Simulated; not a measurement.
Results of a calculation; reference values are marked as such.
Ac I, 89 electrons, occupied as [Rn] 6d1 7s2.

Level of theory: scalar-relativistic Kohn-Sham, LDA (Slater exchange, VWN5 correlation), spin-unpolarised, spherical densities, point nucleus; hard spherical wall at 3 bohr (a radial shooting solver on a logarithmic mesh with Libxc functionals).

Energy parts (hartree):
total: -25684.5742
kinetic: 29867.9763
electron-nucleus: -64855.8637
Hartree: 9737.0911
exchange-correlation: -433.7779

Orbitals (lengths in bohr, moments of r in powers of bohr):
orbital,occ.,eigenvalue (hartree),<r^4>,<r>
1s,2,-3932.495,2.330e-07,0.01432
2s,2,-724.9838,0.00003244,0.06020
2p,6,-608.5500,0.00002867,0.05564
3s,2,-179.8440,0.001150,0.1553
3p,6,-147.2580,0.001342,0.1589
3d,10,-117.5680,0.001032,0.1443
4s,2,-43.74139,0.02379,0.3379
4p,6,-33.08989,0.03270,0.3629
4d,10,-21.89923,0.04181,0.3778
4f,14,-9.84954,0.05238,0.3793
5s,2,-8.51140,0.4640,0.7159
5p,6,-5.30947,0.7855,0.8098
5d,10,-1.86884,1.840,0.9792
6s,2,-0.58357,9.349,1.565
6p,6,0.22560,13.24,1.733
6d,1,1.29115,17.67,1.863
7s,2,2.22694,20.59,1.865
7p,0,3.14344,20.23,1.826
7d,0,4.51859,19.39,1.772

The highest occupied level is 7s at 60.598 eV. Summed over all electrons, <r^2> = 58.74 bohr^2, which gives a Langevin (diamagnetic) susceptibility term of -46.5 x 10^-6 cm^3/mol. The pressure on the wall is 2580 GPa.

The run behind this needed 0.13 s of wall time on one thread (processor not recorded).
